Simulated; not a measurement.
Reactions of C₂H₇InZn, SMILES `[CH3][Zn][CH2][InH2]`.

Computed with an electronic-structure code on PBE0-D4/def2-TZVP structures; ΔE is electronic, products minus reactants. CCSD(T)/CBS is the MP2 limit (def2-TZVPP, def2-QZVPP) plus CCSD(T) − MP2 in def2-TZVPP, frozen cores. This one scheme is used for every species, atoms too. For atomizations the MP2-based limit and the directly extrapolated one differ by several kJ/mol either way, and by 10 to 25 for some Ge, Se and Sn compounds, so smaller differences from it don't rank the levels. No spin–orbit coupling; open shells (•) take unrestricted orbitals. Spin–orbit coupling would lower the free atoms: a little for C; strongly for In. def2 core potentials past Kr. For Ge, In outer-core shells are correlated without core-valence functions, so the limit isn't a true one: a few kJ/mol of doubt a bond, and 10 to 20 or more in all where bonds break to atoms. Scalar relativity is left out up to krypton. Each species was taken in one conformer, which may not be the lowest. Close contacts that the SMILES don't draw, and that count in the energies: Cl···Zn 2.90 Å in `[CH3][Zn][S][Si](Cl)(Cl)Cl`.

(1) Order these by ΔE at CCSD(T)/CBS, lowest first. (Estimate.)
A. `[CH3][Zn][CH2][InH2]` + H₂ → `[CH3][ZnH]` + `[CH3][InH2]`
B. `[CH3][Zn][CH2][InH2]` + H₂O → `[CH3][Zn][CH2]O` + `[InH3]`
C. `[CH3][Zn][CH2][InH2]` + `[OH][GeH3]` → `[GeH3][O][CH2][InH2]` + `[CH3][ZnH]`
D. `[CH3][Zn][CH2][InH2]` + CH₃OH → `C[O][Zn][CH3]` + `[CH3][InH2]`
E. `[CH3][Zn][CH2][InH2]` + `[SiH3]N[SiH3]` → `[CH3][Zn][N]([SiH3])[SiH3]` + `[CH3][InH2]`
F. `[CH3][Zn][CH2][InH2]` + `S[Si](Cl)(Cl)Cl` → `[CH3][Zn][S][Si](Cl)(Cl)Cl` + `[CH3][InH2]`
G. `[CH3][Zn][CH2][InH2]` + `[NH2][AlH][OH]` → `[CH3][Zn][O][AlH][NH2]` + `[CH3][InH2]`
H. `[CH3][Zn][CH2][InH2]` → 2 C• + 7 H• + In• + Zn (atom)

Largest T1 diagnostic: 0.017, for Zn (atom).

## Answers

(1) F (-126.3 kJ/mol), G (-65.1 kJ/mol), E (-47.2 kJ/mol), D (-33.8 kJ/mol), A (-7.3 kJ/mol), C (+122.4 kJ/mol), B (+138.9 kJ/mol), H (+3228.1 kJ/mol).

Wall-clock times of runs on species here (2 to 14 atoms): PBE0-D4/def2-TZVPP single point (17 runs), 0.05 to 9 s each on 2 to 4 threads, plus one NVIDIA H100 GPU for 2 of the runs; PBE0-D4/def2-TZVP vibrational analysis (16 runs), 0.15 s to 3.6 min each on 2 to 4 threads, plus one NVIDIA H100 GPU for 3 of the runs. They ran on various AMD EPYC, Arm Neoverse and Intel Xeon processors (where recorded). Some hosts and some GPUs were shared, so the times are rough. The program was a development build.
